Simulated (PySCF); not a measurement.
# RaSi: energy against distance

Set-up: PySCF, spin-free X2C with a Gaussian nucleus, basis sets Ra cc-pVTZ-X2C, Si cc-pVTZ-DK. Energies in eV from Ra + Si in their ground configurations at the same level. State: Ms = 1 determinant of mixed spin (⟨S²⟩ near 2.6), unpaired electrons π ↑↑.

All columns are PBE0. A positive dipole means Ra(−)Si(+).

| R (Å) | E (eV) | μ (D) | Mulliken charge on Ra (basis-dependent) | HOMO (eV) | LUMO (eV) | Mayer bond order | ⟨S²⟩ |
| --- | --- | --- | --- | --- | --- | --- | --- |
| 2.713 | -1.117 | -3.91 | 0.37 | -3.65 | -1.90 | 1.50 | 2.57 |
| 2.840 | -1.419 | -4.41 | 0.41 | -3.73 | -1.93 | 1.41 | 2.57 |
| 2.966 | -1.583 | -4.86 | 0.43 | -3.81 | -1.97 | 1.32 | 2.58 |
| 3.060 | -1.640 | -5.18 | 0.44 | -3.87 | -2.02 | 1.27 | 2.59 |
| 3.155 | -1.655 | -5.49 | 0.44 | -3.93 | -2.06 | 1.23 | 2.60 |
| 3.250 | -1.637 | -5.79 | 0.43 | -3.99 | -2.11 | 1.18 | 2.61 |
| 3.376 | -1.579 | -6.17 | 0.43 | -4.06 | -2.17 | 1.13 | 2.61 |
| 3.534 | -1.468 | -6.62 | 0.42 | -4.15 | -2.25 | 1.08 | 2.61 |
| 3.723 | -1.307 | -7.09 | 0.41 | -4.23 | -2.34 | 1.01 | 2.60 |
| 3.975 | -1.079 | -7.54 | 0.39 | -4.17 | -2.45 | 0.93 | 2.56 |

A fit through these points gives, at Re = 3.146 Å, μ = -5.46 D and dμ/dR = -3.22 D/Å; the reduced mass is 24.9 u.

Q: How strong is the fundamental in the double-harmonic approximation, I = 42.26·(dμ/dR)²/μred km/mol?

A: I = 42.26·(-3.22)²/24.9 = 17.6 km/mol at PBE0.

These are scalar-relativistic numbers at best; spin–orbit coupling would shift them, the dissociation energy most. The state was picked by a PBE0 search and need not be the measured ground state.
